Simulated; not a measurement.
Consider the substitution at a C–S bond: `CC(O)SP` + `B[SeH]` → `B[Se]C(C)O` + `PS`.

Isolated molecules relaxed with PBE0-D4/def2-TZVP; ΔE leaves out vibrations. CBS: MP2 limit from def2 TZ/QZ plus the TZ coupled-cluster correction, frozen cores. This one scheme is used for every species. DFT in def2-TZVPP. For Se outer-core shells are correlated without core-valence functions, which leaves a few kJ/mol of doubt a bond. Scalar relativity is left out up to krypton. One conformer a species, not always the lowest.

| level | ΔE (kJ/mol) |
| --- | --- |
| r2SCAN-D4 | 1.3 |
| B2PLYP | -1.0 |
| r2SCAN | 0.8 |
| MP2/def2-TZVPP | -1.6 |

(1) What does CCSD(T)/CBS give? (An estimate is asked.)

Largest T1 diagnostic among the species: 0.013.

Results:

(1) Computed: -0.5 kJ/mol. The listed levels differ from it by 1.8, -0.5, 1.3, -1.1 kJ/mol.

In def2-TZVPP, CCSD(T) changes the Hartree–Fock value by −4.7 kJ/mol (the triples alone add +0.2 kJ/mol) and MP2 changes it by −5.1 kJ/mol.

CCSD(T)/CBS has its own doubt, a few kJ/mol and more with outer-core shells, so smaller differences from it don't rank the levels.

Wall-clock times of runs on species here (5 to 12 atoms): PBE0-D4/def2-TZVPP single point (4 runs), 1.1 to 3.7 s each; CCSD(T)/def2-TZVPP single point (4 runs), 4.2 s to 5.7 min each. They ran on 2 to 4 threads of Arm Neoverse V1 (where recorded). Some hosts were shared, so the times are rough. The program was a development build.
